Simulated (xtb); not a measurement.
H$_{4}$Si$_{2}$, singlet, geometry from GFN2-xTB; GFN2-xTB with ALPB(water) run with xtb.

A correct input:

xtb was given this input:
```
$ xtb mol.xyz --gfn 2 --chrg 0 --uhf 0 --alpb water --json

# file mol.xyz
6

Si    -0.28890628     0.94648061     0.77145085
H      0.38260808     2.12232723     0.12965429
Si     0.20732861    -0.80767768    -0.59742707
H      0.99631510    -0.86130348    -1.84096251
H     -1.09168725    -1.38838644    -0.98924045
H      0.85485143    -1.81587820     0.26421584
```

It converges to -5.42468 Eh.

Edit:
```diff
-$ xtb mol.xyz --gfn 2 --chrg 0 --uhf 0 --alpb water --json
+$ xtb mol.xyz --gfn 2 --chrg 0 --uhf 1 --alpb water --json
```

**Question.** Predict the outcome of the edited job.

**Answer.** --uhf was given the multiplicity, not the number of unpaired electrons. The program accepts it and gives the same energy as the correct input, -5.42468 Eh, so here the slip does no harm.

Edit:
```diff
-H      0.38260808     2.12232723     0.12965429
+H     0,38260808    2.12232723    0.12965429
```

**Question.** What happens when this is run?

**Answer.** A coordinate of atom 2 has a decimal comma. The run ends without an error, but with the wrong result: -5.41826 Eh against -5.42468 Eh for the correct input (4.03 kcal/mol). Signs: gap 1.71 eV in place of 1.78 eV; gradient norm 0.084 Eh/bohr in place of 0.011 Eh/bohr.

Edit:
```diff
-$ xtb mol.xyz --gfn 2 --chrg 0 --uhf 0 --alpb water --json
+$ xtb mol.xyz --gfn 3 --chrg 0 --uhf 0 --alpb water --json
```

**Question.** Predict the outcome of the edited job.

**Answer.** --gfn 3 names no method. The program accepts it and gives the same energy as the correct input, -5.42468 Eh, so here the slip does no harm.

Edit:
```diff
 # file mol.xyz
-6
+5
-H      0.38260808     2.12232723     0.12965429
```

**Question.** What happens when this is run?

**Answer.** The line of atom 2 (H) was lost. The run ends without an error, but with the wrong result: -4.88245 Eh against -5.42468 Eh for the correct input (340.3 kcal/mol). Signs: gap 0.38 eV in place of 1.78 eV; gradient norm 0.018 Eh/bohr in place of 0.011 Eh/bohr.
